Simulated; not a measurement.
Results of a calculation; reference values are marked as such.
Question: All-electron atom: Th in [Rn] 6d2 7s2. Level of theory: scalar-relativistic Kohn-Sham, PBEsol, spin-polarised, spherical densities, finite nucleus; open shells are filled with parallel spins first (spin-orbit coupling, left out, can overturn this in heavy ions); Fermi nuclear charge, rms radius 5.7848 fm; hard spherical wall at 8 bohr (a radial shooting solver on a logarithmic mesh with Libxc functionals). Some entries of the table are withheld. Estimate them.

| orbital | occ. | eigenvalue (eV) | <r^2> (bohr^2) |
|---|---|---|---|
| 1s down | 1 | -109873.6 | 0.0002787 |
| 1s up | 1 | -109873.6 | 0.0002787 |
| 2s up | 1 | -20376.83 | 0.004176 |
| 2s down | 1 | -20376.81 | 0.004176 |
| 2p up | 3 | -17067.50 | 0.003690 |
| 2p down | 3 | -17067.48 | 0.003690 |
| 3s up | 1 | -5106.728 | 0.02675 |
| 3s down | 1 | -5106.716 | 0.02675 |
| 3p up | 3 | -4182.174 | 0.02844 |
| 3p down | 3 | -4182.162 | 0.02844 |
| 3d up | 5 | -3349.307 | 0.02364 |
| 3d down | 5 | -3349.287 | 0.02364 |
| 4s up | 1 | -1282.911 | 0.1243 |
| 4s down | 1 | -1282.888 | 0.1243 |
| 4p up | 3 | -980.4092 | 0.1443 |
| 4p down | 3 | -980.3873 | 0.1443 |
| 4d up | 5 | -665.7149 | 0.1582 |
| 4d down | 5 | -665.6887 | 0.1582 |
| 4f up | 7 | -328.7061 | 0.1610 |
| 4f down | 7 | -328.6778 | 0.1610 |
| 5s up | 1 | -282.0991 | 0.5436 |
| 5s down | 1 | -282.0190 | 0.5436 |
| 5p up | 3 | -189.7707 | 0.6910 |
| 5p down | 3 | -189.6966 | 0.6911 |
| 5d up | 5 | -90.1436 | 0.9803 |
| 5d down | 5 | -90.0744 | 0.9794 |
| 6s up | 1 | -45.2924 | 2.642 |
| 6s down | 1 | -44.9478 | 2.616 |
| 6p up | 3 | -22.9421 | 4.004 |
| 6p down | 3 | -22.2960 | 3.943 |
| 7s up | 1 | -4.1837 | (1) |
| 7s down | 1 | -3.3922 | (2) |
| 6d up | 2 | (3) | 10.53 |
| 6d down | 0 | (4) | 10.89 |
| 7p up | 0 | -0.1345 | 21.89 |
| 7p down | 0 | 0.4192 | 22.44 |
| 7d up | 0 | 5.7358 | 26.32 |
| 7d down | 0 | 6.1776 | 26.26 |

Answer: 
(1) 7s up <r^2> (bohr^2): 15.96
(2) 7s down <r^2> (bohr^2): 16.52
(3) 6d up eigenvalue (eV): -2.9145
(4) 6d down eigenvalue (eV): -1.9829

The run behind this took 0.29 s (wall time) on one thread (processor not recorded).
